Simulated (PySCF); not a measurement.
Here is a job for PySCF.
```python
from pyscf import gto, scf, dft

mol = gto.M(
    atom='''
Cl    3.068332   -0.780878   -0.221145
B     1.395231   -0.244567   -0.097281
N     1.032445    1.072725   -0.034795
B    -0.295208    1.387506    0.060208
Cl   -0.891703    3.042427    0.147789
N    -1.334831    0.363230    0.096903
B    -0.945915   -0.982819    0.031879
Cl   -2.172873   -2.257646    0.073230
N     0.411390   -1.322699   -0.065782
H    -2.307762    0.627055    0.167507
H     0.710320   -2.286821   -0.113670
''',
    basis='6-31g**',
    charge=-1,
    spin=0,
    verbose=4,
)

mf = dft.RKS(mol)
mf.xc = 'camb3lyp'
mf = mf.density_fit(auxbasis='def2-universal-jkfit')
mf.kernel()
```

Task: What does this run give for the Mulliken (on the basis functions themselves) charges in atom order, HOMO energy, total energy, nuclear repulsion energy?

Result: 
- Mulliken (on the basis functions themselves) charges in atom order: Cl1 -0.32, B2 0.20, N3 -0.33, B4 0.20, Cl5 -0.32, N6 -0.45, B7 0.30, Cl8 -0.29, N9 -0.45, H10 0.23, H11 0.23
- HOMO energy: -3.16 eV
- total energy: -1620.9031 Eh
- nuclear repulsion energy: 586.6694 Eh
